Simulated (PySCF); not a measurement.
All values below come from PBE-D3(BJ)/def2-TZVP // PBE0-D3(BJ)/def2-SVP in PySCF. Gas-phase values, no solvent. One relaxed conformer stands for a flexible species; it need not be the lowest. Excitations are Tamm–Dancoff values on a coarser integration grid. The basis has no diffuse functions, so Rydberg states are missing or too high.

Reference species (SMILES): `c1csc(c1)[C]1=CC=[CH][GaH]1` (Ga–C–C–S torsion 180°) (neutral, multiplicity 1).

```yaml
S1 excitation (TDA): 2.28 eV
brightest of the four lowest singlets (TDA): 2.28 eV
HOMO: -4.94 eV
HOMO–LUMO gap: 1.72 eV
```

Changed species: `C1=CCC(c2cccs2)=C1` (C–C–C–S torsion 0°) (E = C; the reference has E = [GaH]).

Q: What does the change do to the S1 excitation (TDA), brightest of the four lowest singlets (TDA), HOMO and HOMO–LUMO gap?

A: the S1 excitation (TDA) rises by 1.49 eV, to 3.77 eV; the brightest of the four lowest singlets (TDA) increases by 1.49 eV, to 3.77 eV; the HOMO rises by 0.16 eV, to -4.78 eV; the HOMO–LUMO gap rises by 0.86 eV, to 2.58 eV.
